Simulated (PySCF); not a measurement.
## AtBr: from constants to spectrum

RHF-CCSD(T) constants of AtBr, singlet, closed shell (basis At x2c-TZVPPall, Br x2c-TZVPPall; spin-free X2C with a Gaussian nucleus; PySCF 2.14; masses 209.9871 and 78.9183 u):

* ωe: 238.7 cm⁻¹
* ωexe: 0.602 cm⁻¹
* Be: 0.044338 cm⁻¹
* αe: 0.000132 cm⁻¹
* D (centrifugal): 6.12e-09 cm⁻¹
* De to At + Br: 1.94 eV

Give the vibrational terms G(v) and spacings up to v = 6.

G(v) = ωe(v+½) − ωexe(v+½)².

```json
{"v": "0", "G(v) (cm⁻¹)": "119.2", "G(v) − G(v−1)": "", "Bv (cm⁻¹)": "0.04427"}
{"v": "1", "G(v) (cm⁻¹)": "356.7", "G(v) − G(v−1)": "237.5", "Bv (cm⁻¹)": "0.04414"}
{"v": "2", "G(v) (cm⁻¹)": "593.0", "G(v) − G(v−1)": "236.3", "Bv (cm⁻¹)": "0.04401"}
{"v": "3", "G(v) (cm⁻¹)": "828.1", "G(v) − G(v−1)": "235.1", "Bv (cm⁻¹)": "0.04388"}
{"v": "4", "G(v) (cm⁻¹)": "1062.0", "G(v) − G(v−1)": "233.9", "Bv (cm⁻¹)": "0.04374"}
{"v": "5", "G(v) (cm⁻¹)": "1294.6", "G(v) − G(v−1)": "232.7", "Bv (cm⁻¹)": "0.04361"}
{"v": "6", "G(v) (cm⁻¹)": "1526.1", "G(v) − G(v−1)": "231.5", "Bv (cm⁻¹)": "0.04348"}
```

How well does the Morse estimate ωe²/(4ωexe) reproduce De, and what is D0?

It gives 2.93 eV, 151 % of the computed De. D0 = De − G(0) = 1.94 − 0.01 = 1.93 eV.

Correlated steps freeze 43 core orbitals. These are scalar-relativistic numbers at best; spin–orbit coupling would shift them, the dissociation energy most. Where the molecule has an RHF reference, its open-shell atoms are computed with UHF.
